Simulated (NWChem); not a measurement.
BNH$_{5}$Cl; SMILES of its parts BCl.N

```xyz
8

B     -0.8110    -0.4023     0.0000
H     -1.4403    -0.5873     1.0350
H     -1.4401    -0.5875    -1.0351
Cl     0.1223     1.2117     0.0000
N      0.3775    -1.5256     0.0004
H      0.9806    -1.4090    -0.8287
H      0.0030    -2.4866     0.0014
H      0.9813    -1.4074     0.8287
```
Atoms are numbered in this order, from 1.

Results from NWChem. The geometry was optimised at PBE-D3(BJ)/def2-SVP. Level: PBE0/def2-SVPD; rows give the wavelength of the field.

For field static:

isotropic polarisability (bohr³): 44.4

Question: Estimate the same quantities for field 589 nm.

Answer: 
| Property | Result |
|---|---|
| isotropic polarisability (bohr³) | 45.7 |
